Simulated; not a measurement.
Reactions of CH$_{7}$FSSi$_{2}$ (`FC[SiH]([SiH3])S`).

Gas-phase electronic energies from the program, PBE0-D4/def2-TZVP geometries. CCSD(T)/CBS is the MP2 limit (def2-TZVPP, def2-QZVPP) plus CCSD(T) − MP2 in def2-TZVPP, frozen cores. This one scheme is used for every species. Functionals use def2-TZVPP. Elements past krypton have def2 core potentials. For As, In outer-core shells are correlated without core-valence functions, which leaves a few kJ/mol of doubt a bond. Scalar relativity is left out up to krypton. Each species was taken in one conformer, which may not be the lowest.

```
                                                                           reaction  CCSD(T)/CBS(def2) (kJ/mol)
                     `FC[SiH]([SiH3])S` + `CC(C)=N` → `CC(=N)C[SiH3]` + `FC[SiH2]S`                           3
        `FC[SiH]([SiH3])S` + `[SiH3]O[AsH2]` → `[SiH3][SiH](S)[AsH2]` + `FCO[SiH3]`                         -40
               `FC[SiH]([SiH3])S` + `N[SiH](O)F` → `N[SiH](F)OCF` + `[SiH3][SiH2]S`                          34
              `FC[SiH]([SiH3])S` + `C[SiH](F)S` → `C[SiH]([SiH3])CF` + `F[SiH](S)S`                           ?
`FC[SiH]([SiH3])S` + `[OH][In]([SH])[Cl]` → `[SiH3][O][In]([SH])[Cl]` + `FC[SiH2]S`                        -102
                   `FC[SiH]([SiH3])S` + `CB[SiH3]` → `FC[SiH2][SiH3]` + `CB[SiH2]S`                          -2
                  `FC[SiH]([SiH3])S` + `C=C(S)OC` → `CO[SiH]([SiH3])S` + `C=C(S)CF`                        -146
                           `FC[SiH]([SiH3])S` + `FCF` → `[SiH3][SiH2]S` + `FCC(F)F`                           ?
               `FC[SiH]([SiH3])S` + `N[SiH](N)N` → `N[SiH](N)N[SiH3]` + `FC[SiH2]S`                         -56
                `FC[SiH]([SiH3])S` + `ClB(Cl)Cl` → `FC[SiH](S)Cl` + `[SiH3]B(Cl)Cl`                           ?
```

(1) Fill in the missing values. (An estimate is asked.)

Largest T1 diagnostic: 0.015, for `[OH][In]([SH])[Cl]`.

## Answers

(1) The program gave: `FC[SiH]([SiH3])S` + `C[SiH](F)S` → `C[SiH]([SiH3])CF` + `F[SiH](S)S`: +5.8 kJ/mol; `FC[SiH]([SiH3])S` + `FCF` → `[SiH3][SiH2]S` + `FCC(F)F`: -1.0 kJ/mol; `FC[SiH]([SiH3])S` + `ClB(Cl)Cl` → `FC[SiH](S)Cl` + `[SiH3]B(Cl)Cl`: -11.4 kJ/mol.

Wall-clock times of runs on species here (4 to 14 atoms): PBE0-D4/def2-TZVPP single point (28 runs), 0.45 to 14 s each on 2 to 4 threads; MP2/def2-QZVPP single point (24 runs), 4.4 to 96 s each on 2 to 4 threads, plus one NVIDIA H100 GPU for one of the runs; PBE0-D4/def2-TZVP relaxation (28 runs), 2.4 s to 4.1 min each on 2 to 4 threads, plus one NVIDIA H100 GPU for one of the runs; PBE0-D4/def2-TZVP vibrational analysis (17 runs), 7 s to 10 min each on 2 to 4 threads. They ran on various AMD EPYC, Arm Neoverse and Intel Xeon processors (where recorded). Some hosts and some GPUs were shared, so the times are rough. The program was a development build.
